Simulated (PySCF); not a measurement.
Identify the unknown among the candidates.

All candidates are C3H12GeSi.

| technique | computed result |
| --- | --- |
| UV, strongest line | among the 10 lowest singlet transitions: S5 at 7.56 eV (164 nm, f = 0.176) [TDDFT B3LYP/def2-SVPD] |
| Triplet | lowest triplet excitation (Tamm–Dancoff): 6.27 eV [TDA B3LYP/def2-SVPD] |
| NMR, other nuclei | isotropic shieldings of nuclei other than C and H, by class: 412 (1 Si), 1681 (1 Ge) ppm [GIAO PBE0/pcSseg-1] |
| XPS | Si2p3/2 106.2, C1s 290.1, C1s 290.6, C1s 290.7, Si1s 1846.0 eV [ΔSCF SCAN, pcX-2 on the ionised atom, pcseg-1 elsewhere, spin-free X2C, 2p3/2 from a spin–orbit splitting computed afterwards within the 2p shell] |
| Rotational structure | rotational constants A, B, C: 4.287, 0.924, 0.801 GHz [PBE0-D3(BJ)/def2-SVP] |
| UV, first state | lowest singlet excitation: 6.85 eV (181 nm, f = 0.047) [TDDFT B3LYP/def2-SVPD] |
| Valence photoelectron | vertical ionisation energy: 9.74 eV [ΔSCF B3LYP/def2-SVPD] |
| 13C NMR | chemical shifts (computed TMS as zero) by class: 23.1 (1 C), 20.3 (1 C), 13.3 (1 C) ppm [GIAO PBE0/pcSseg-1] |
| Dipole | 1.11 D [B3LYP/def2-SVPD] |
| Polarisability | 102.8 au [B3LYP/def2-SVPD] |

Gas-phase values; electronic properties from PySCF, density fitting. Levels stand in brackets. The structure is a single PBE0-D3(BJ)/def2-SVP conformer in the gas phase; no vibrational or solvent corrections. The calculation (core ionisation apart) is non-relativistic and has no spin–orbit coupling, an omission that weighs most on germanium. Each NMR value is the plain mean over a class of atoms that symmetry, rotation or inversion makes alike.

Question: Which candidate is it?
A. `CCC[SiH2][GeH3]`
B. `C[Si](C)(C)[GeH3]`
C. `CC(C)[SiH2][GeH3]`
D. `C[CH2][GeH2][CH2][SiH3]`
E. `[CH3][GeH2][C@H](C)[SiH3]`

Answer: A. It is `CCC[SiH2][GeH3]`. Numbering: `[CH3:1][CH2:2][CH2:3][SiH2:4][GeH3:5]`. 3 carbons fall into 3 classes; from least to most shielded: chain CH2 carbon [C2] (23.1 ppm), methyl carbon [C1] (20.3 ppm), sp3 carbon bound to silicon [C3] (13.3 ppm). The other shieldings belong to: 412 ppm, SiH2 silicon [Si4]; 1681 ppm, germanium bonded to Si and 3 H [Ge5]. The core levels belong to: Si2p3/2 106.2 eV, SiH2 silicon [Si4]; C1s 290.1 eV, sp3 carbon bound to silicon [C3]; C1s 290.6 eV, methyl carbon [C1]; C1s 290.7 eV, chain CH2 carbon [C2]; Si1s 1846.0 eV, SiH2 silicon [Si4]. No core level of Ge was computed. The first electron is taken from the HOMO, whose largest Löwdin shares are 0.33 on the germanium bonded to Si and 3 H, 0.29 on the SiH2 silicon, 0.11 on the sp3 carbon bound to silicon and 0.06 on a Ge–H hydrogen. The optimised geometry has point group C1 and is an asymmetric top.

The others, at the same levels:
- `CC(C)[SiH2][GeH3]` fails: its computed core binding energies are Si2p3/2 106.2, C1s 290.2, C1s 290.6 (×2), Si1s 1845.9 eV, rotational constant A is 3.750 GHz (against 4.287 GHz) and smallest rotational constant is 1.099 GHz (against 0.801 GHz).
- `C[Si](C)(C)[GeH3]` fails: its computed core binding energies are Si2p3/2 105.9, C1s 290.0 (×3), Si1s 1845.7 eV, rotational constant A is 3.009 GHz (against 4.287 GHz) and smallest rotational constant is 1.290 GHz (against 0.801 GHz).
- `C[CH2][GeH2][CH2][SiH3]` fails: its computed core binding energies are Si2p3/2 106.5, C1s 289.8, C1s 290.1, C1s 290.6, Si1s 1846.3 eV, rotational constant A is 2.990 GHz (against 4.287 GHz) and smallest rotational constant is 1.159 GHz (against 0.801 GHz).
- `[CH3][GeH2][C@H](C)[SiH3]` fails: its computed core binding energies are Si2p3/2 106.4, C1s 289.8, C1s 290.2, C1s 290.7, Si1s 1846.2 eV, rotational constant A is 3.329 GHz (against 4.287 GHz) and smallest rotational constant is 1.337 GHz (against 0.801 GHz).

Each candidate is one conformer, not necessarily the lowest. The conformers computed, where there is a choice (atom-mapped SMILES and torsion angles):
- `[CH3:1][CH2:2][CH2:3][SiH2:4][GeH3:5]`: C1–C2–C3–Si4 179°, C2–C3–Si4–Ge5 60°
- `[CH3:1][CH:2]([CH3:3])[SiH2:4][GeH3:5]`: C1–C2–Si4–Ge5 -63°
- `[CH3:1][CH2:2][GeH2:3][CH2:4][SiH3:5]`: C1–C2–Ge3–C4 -56°, C2–Ge3–C4–Si5 -58°
- `[CH3:1][GeH2:2][C@H:3]([CH3:4])[SiH3:5]`: C1–Ge2–C3–C4 62°

Run times: 12 timed runs behind this (inputs of 17 atoms) needed 39 s to 3.3 min of wall time each (median 71 s), on one thread of Intel Xeon at 2.5 GHz (where recorded). For example: PBE0/pcSseg-1 NMR shielding, 44 s; PBE0-D3(BJ)/def2-SVP geometry optimisation (5 runs), 44 s to 2.7 min each; TDDFT B3LYP/def2-SVPD, 3.3 min. This isn't a like-for-like benchmark. Some hosts were shared with other jobs, which can slow a run.
